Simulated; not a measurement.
Values are calculated unless marked as measured or tabulated.
Species: the boron ion B3+. Configuration: [He]. Code: a radial shooting solver on a logarithmic mesh with Libxc functionals. Model: scalar-relativistic Kohn-Sham, PBE, spin-polarised, spherical densities, point nucleus.

Radial electron density D(r) = 4 pi r^2 rho(r):

r (bohr)  D(r) (e/bohr)
0.01006         0.08087
0.0109          0.09410
0.01171          0.1078
0.01269          0.1252
0.01374          0.1454
0.01477          0.1662
0.016            0.1926
0.0172           0.2198
0.01863          0.2542
0.02018          0.2936
0.02169          0.3340
0.02349          0.3849
0.02545          0.4429
0.02735          0.5018
0.02963          0.5755
0.03209          0.6588
0.03449          0.7428
0.03736          0.8469
0.04015          0.9512
0.04349           1.079
0.04712           1.222
0.05063           1.362
0.05485           1.533
0.05942           1.719
0.06386           1.899
0.06917           2.114
0.07494           2.343
0.08053           2.560
0.08724           2.811
0.09375           3.045
0.1016            3.309
0.11              3.573
0.1182            3.808
0.1281            4.059
0.1387            4.293
0.1491            4.483
0.1615            4.665
0.1736            4.796
0.188             4.898
0.2037            4.947
0.2189            4.942
0.2371            4.878
0.2569            4.749
0.2761            4.579
0.2991            4.332
0.324             4.030
0.3482            3.719
0.3771            3.339
0.4053            2.977
0.4391            2.566
0.4756            2.159
0.5111            1.808
0.5537            1.446
0.5998            1.123
0.6446           0.8704
0.6983           0.6345
0.7564           0.4457
0.8129           0.3133
0.8806           0.2032
0.9464           0.1321
1.025           0.07804
1.111           0.04361
1.193           0.02455
1.293           0.01219

D(r) has 1 maximum, at r = 0.210 bohr.

The calculation behind this needed 0.04 s of wall time on one thread (processor not recorded).
